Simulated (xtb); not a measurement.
C3H11FSi2, SMILES C(C)([SiH2][SiH2]F)C. All values are semi-empirical tight-binding results from xtb (GFN2-xTB unless named), good for trends rather than for accurate numbers. Geometry: GFN2-xTB. The structure was generated by enumeration, and PubChem lists no compound with its InChIKey, so it may never have been made. The values are those of a single conformer.

A frequency run showed that this geometry is not a minimum.

| Quantity | Value |
|---|---|
| orbital gap | 4.37 eV |
| dipole moment | 1.67 D |
| static polarisability (D4 model) | 96.0 bohr³ |
| solvation energy, GFN2-xTB/ALPB(water) | -0.8 kcal/mol |
| solvation energy, GFN2-xTB/ALPB(benzene) | -4.0 kcal/mol |
